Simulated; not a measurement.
Basis-set extrapolation for `[F][Al]1[CH2][SiH2]1` (PBE0-D4/def2-TZVP geometry, frozen core, the Gaussian-basis code of the program). Multiplicity 1, RHF reference.

```csv
,def2-TZVPP,def2-QZVPP
HF,-670.581206,-670.603552
MP2 correlation,-0.616679,-0.666563
CCSD(T) correlation,-0.674008,not run
```

Energies in hartree. Use E(X) = E(∞) + A·exp(−7.88·√X) for Hartree–Fock and E(X) = E(∞) + B·X^(−2.97) for correlation, with X = 3 and 4, and add CCSD(T) minus MP2 of the smaller set to the MP2 limit.

Question: What is the CCSD(T) energy at the basis-set limit?

Answer: HF limit: -670.603552 + (-0.022346) × 0.13774 = -670.60663. MP2 limit: -0.666563 + (-0.049884) × 0.74074 = -0.70351. Higher-order term: -0.674008 − (-0.616679) = -0.05733. Total: -671.36747 hartree, 294.7 kJ/mol below CCSD(T)/def2-TZVPP.

Wall times of runs on this molecule (8 atoms): PBE0-D4/def2-TZVPP single point, 1.6 s; PBE0-D4/def2-TZVP vibrational analysis, 54 s. They ran on 2 threads of Intel Xeon 6975P-C. The hosts were shared, so the times are rough. The program was a development build.
